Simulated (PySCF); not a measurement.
Intended: F3Si (SMILES F[Si](F)F), doublet, at a GFN2-xTB geometry, PySCF with CCSD/STO-3G.

Here is a job for PySCF.
```python
from pyscf import gto, scf, cc

mol = gto.M(
    atom='''
F 
Si 1 1.590621
F  2 1.590621 1 104.432767
F  2 1.590621 3 104.432767 1 -109.389622
''',
    basis='sto-3g',
    spin=1,
    verbose=4,
)

mf = scf.UHF(mol)
mf.max_cycle = 2
mf.kernel()

mycc = cc.CCSD(mf)
mycc.kernel()
print('E(CCSD) = %.10f' % mycc.e_tot)
mf.analyze()
```

The end of the log:

```
spin_pop of  2 F 2py       0.03020
spin_pop of  2 F 2pz       0.08139
spin_pop of  3 F 1s        0.00000
spin_pop of  3 F 2s        0.00318
spin_pop of  3 F 2px      -0.00012
spin_pop of  3 F 2py       0.10852
spin_pop of  3 F 2pz       0.00307
 ** Mulliken Spin Density (per atom)  **
spin density of  0 F =      0.11465
spin density of  1 Si =      0.65606
spin density of  2 F =      0.11465
spin density of  3 F =      0.11465
 ** Mulliken pop alpha/beta on meta-lowdin orthogonal AOs **
 ** Mulliken pop       alpha | beta **
pop of  0 F 1s        0.99998 | 0.99998
pop of  0 F 2s        0.94342 | 0.94024
pop of  0 F 2px       0.80213 | 0.73356
pop of  0 F 2py       0.97065 | 0.94045
pop of  0 F 2pz       0.96544 | 0.95274
pop of  1 Si 1s        1.00000 | 1.00000
pop of  1 Si 2s        1.00000 | 0.99997
pop of  1 Si 3s        0.78387 | 0.48539
pop of  1 Si 2px       0.99978 | 0.99980
pop of  1 Si 2py       0.99982 | 0.99981
pop of  1 Si 2pz       0.99979 | 0.99981
pop of  1 Si 3px       0.34301 | 0.28740
pop of  1 Si 3py       0.45405 | 0.25017
pop of  1 Si 3pz       0.37482 | 0.27674
pop of  2 F 1s        0.99998 | 0.99998
pop of  2 F 2s        0.94342 | 0.94024
pop of  2 F 2px       0.95197 | 0.95209
pop of  2 F 2py       0.97065 | 0.94045
pop of  2 F 2pz       0.81560 | 0.73421
pop of  3 F 1s        0.99998 | 0.99998
pop of  3 F 2s        0.94342 | 0.94024
pop of  3 F 2px       0.95197 | 0.95209
pop of  3 F 2py       0.83975 | 0.73123
pop of  3 F 2pz       0.94651 | 0.94344
In total            21.00000 | 20.00000
 ** Mulliken atomic charges   ( Nelec_alpha | Nelec_beta ) **
charge of  0F =     -0.24859  (     4.68162      4.56697 )
charge of  1Si =      0.74576  (     6.95515      6.29909 )
charge of  2F =     -0.24859  (     4.68162      4.56697 )
charge of  3F =     -0.24859  (     4.68162      4.56697 )
Dipole moment(X, Y, Z, Debye):  0.79535,  1.44874, -1.02596
```

Q: What went wrong, and how is it mended?

A: The correlated step ran on an unconverged SCF. With `mf.max_cycle = 2` the SCF stops after two cycles and prints `SCF not converged.` earlier in the log, yet CCSD goes ahead on those orbitals. Mend: converge the SCF first.
```diff
 mf = scf.UHF(mol)
-mf.max_cycle = 2
 mf.kernel()
```
In the mended run the UHF converges to -579.72874 Eh, and the CCSD total energy is -579.81745 Eh.
